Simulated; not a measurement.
The inner images of a band of CH6BN + ClH (11 atoms, charge 0, multiplicity 1) are given out of order.

Computed with RKS r2SCAN-D4/def2-SVP.

First end point:

```xyz
11
Properties=species:S:1:pos:R:3
B 0.081 -0.322 0.212
N 0.068 -0.152 1.612
H -0.743 -0.356 2.187
H 0.914 0.006 2.153
C 1.383 -0.107 -0.629
H 1.587 -0.990 -1.258
H 1.229 0.727 -1.337
H 2.284 0.114 -0.034
H -0.976 -0.610 -0.306
Cl -0.474 3.055 0.960
H -0.298 1.797 1.275
```

Last end point:

```xyz
11
Properties=species:S:1:pos:R:3
B -0.010 0.602 0.095
N -0.029 0.138 1.671
H -0.084 -0.879 1.769
H 0.819 0.466 2.143
C 1.311 0.006 -0.578
H 1.324 -1.100 -0.586
H 1.373 0.325 -1.631
H 2.240 0.354 -0.090
H -1.075 0.215 -0.359
Cl 0.014 2.478 0.248
H -0.828 0.558 2.153
```

Put them in order from the first end to the last, with their energies above the first end.
A.
```xyz
11
Properties=species:S:1:pos:R:3
B 0.034 -0.195 0.196
N 0.061 -0.180 1.612
H -0.743 -0.419 2.182
H 0.930 -0.147 2.139
C 1.353 -0.032 -0.632
H 1.693 -1.046 -0.915
H 1.200 0.514 -1.575
H 2.177 0.446 -0.077
H -1.048 -0.358 -0.321
Cl -0.383 2.897 0.870
H -0.219 1.683 1.354
```
B.
```xyz
11
Properties=species:S:1:pos:R:3
B -0.048 0.490 0.082
N 0.011 0.151 1.711
H -0.612 -0.610 1.986
H 0.958 -0.071 2.030
C 1.330 0.048 -0.592
H 1.489 -1.046 -0.580
H 1.341 0.354 -1.650
H 2.208 0.527 -0.120
H -1.060 -0.056 -0.323
Cl -0.274 2.368 0.102
H -0.289 1.007 2.189
```
C.
```xyz
11
Properties=species:S:1:pos:R:3
B -0.028 0.556 0.086
N -0.015 0.139 1.686
H -0.381 -0.803 1.844
H 0.931 0.189 2.074
C 1.324 0.030 -0.580
H 1.422 -1.071 -0.555
H 1.360 0.323 -1.642
H 2.225 0.463 -0.107
H -1.072 0.094 -0.346
Cl -0.116 2.436 0.174
H -0.596 0.807 2.200
```
D.
```xyz
11
Properties=species:S:1:pos:R:3
B -0.046 0.325 0.108
N 0.035 0.129 1.719
H -0.721 -0.400 2.153
H 0.940 -0.159 2.096
C 1.334 0.036 -0.618
H 1.574 -1.041 -0.713
H 1.289 0.437 -1.642
H 2.186 0.526 -0.115
H -1.064 -0.189 -0.306
Cl -0.360 2.342 0.289
H -0.112 1.157 1.864
```
E.
```xyz
11
Properties=species:S:1:pos:R:3
B -0.004 0.058 0.160
N 0.046 0.045 1.667
H -0.726 -0.387 2.171
H 0.942 -0.152 2.112
C 1.341 0.016 -0.626
H 1.620 -1.048 -0.766
H 1.252 0.453 -1.630
H 2.174 0.510 -0.101
H -1.078 -0.207 -0.315
Cl -0.368 2.553 0.614
H -0.145 1.320 1.549
```

A (+0.04 eV), E (+0.48 eV), D (-0.21 eV), B (-0.51 eV), C (-0.56 eV).

Time of the run: 98 s on 4 threads of Arm Neoverse V1, with other jobs on the host, peak memory 0.16 GiB.
